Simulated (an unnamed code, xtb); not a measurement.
# Ligand exchange: H2O + B(CH3)2(NH2) → H3NO + BH(CH3)2

Gas-phase species: H2O (water) `O`, singlet; B(CH3)2(NH2), singlet; H3NO (hydroxylamine) `NO`, singlet; BH(CH3)2, singlet. The partners trade H for NH2: O–H and B–NH2 bonds give way to O–NH2 and B–H.

Shapes, held fixed at every level: PBE0-D4/def2-TZVP. Flexible molecules stand in one conformer, not always the lowest. Programs: unnamed code, xtb 6.7.1, xtb 6.7.1 later snapshot. The zero-point and thermal change to 298 K, harmonic and unscaled (PBE0-D4/def2-TZVP), is -4.9 kJ/mol.

Task: Estimate ΔH(298 K) of this reaction.

Result: The highest level, CCSD(T)/CBS estimate, gives ΔH(298 K) = +369.8 kJ/mol; the levels span +316.7 to +369.8. The column of differences is taken from that level and isn't an error. No measured value is set beside it here. The CBS estimate extrapolates MP2 from def2-TZVPP and def2-QZVPP and adds CCSD(T) − MP2 in the triple-zeta set, cores frozen. CCSD(T)/CBS estimate lies outside the range of the other correlated levels here, so it shouldn't be taken on trust.

```json
{"level": "GFN1-xTB", "kind": "semi-empirical", "ΔH(298 K) (kJ/mol)": "+316.7", "less CCSD(T)/CBS estimate": "-53.1"}
{"level": "BHLYP-D4/def2-TZVPP", "kind": "global hybrid", "ΔH(298 K) (kJ/mol)": "+363.4", "less CCSD(T)/CBS estimate": "-6.4"}
{"level": "r2SCAN0-D4/def2-TZVPP", "kind": "global hybrid", "ΔH(298 K) (kJ/mol)": "+366.6", "less CCSD(T)/CBS estimate": "-3.2"}
{"level": "wB97M-V/def2-TZVPP", "kind": "range-separated hybrid", "ΔH(298 K) (kJ/mol)": "+359.3", "less CCSD(T)/CBS estimate": "-10.5"}
{"level": "B2PLYP/def2-TZVPP", "kind": "double hybrid", "ΔH(298 K) (kJ/mol)": "+361.1", "less CCSD(T)/CBS estimate": "-8.7"}
{"level": "CCSD(T)/def2-SVP", "kind": "coupled cluster or CI", "ΔH(298 K) (kJ/mol)": "+358.0", "less CCSD(T)/CBS estimate": "-11.8"}
{"level": "CCSD/def2-SVP", "kind": "coupled cluster or CI", "ΔH(298 K) (kJ/mol)": "+357.9", "less CCSD(T)/CBS estimate": "-11.9"}
{"level": "CCSD(T)/def2-TZVPP", "kind": "coupled cluster or CI", "ΔH(298 K) (kJ/mol)": "+364.6", "less CCSD(T)/CBS estimate": "-5.2"}
{"level": "CCSD(T)/CBS estimate", "kind": "coupled cluster or CI", "ΔH(298 K) (kJ/mol)": "+369.8", "less CCSD(T)/CBS estimate": "0.0"}
```

Cost: wall time on various AMD EPYC, Arm Neoverse and Intel Xeon processors (where recorded), plus one NVIDIA H100 GPU for one of the runs. Among them: r2SCAN0-D4/def2-TZVPP single point in the unnamed code (4 runs, 3 to 12 atoms), 0.4 to 6 s each on 2 threads; wB97M-V/def2-TZVPP single point in the unnamed code (4 runs, 3 to 12 atoms), 0.55 to 13 s each on 2 threads; PBE0-D4/def2-TZVP vibrational analysis in the unnamed code (4 runs, 3 to 12 atoms), 0.8 s to 3.2 min each on 2 threads. Some hosts and some GPUs were shared, so the times are rough. The unnamed code was a development build.
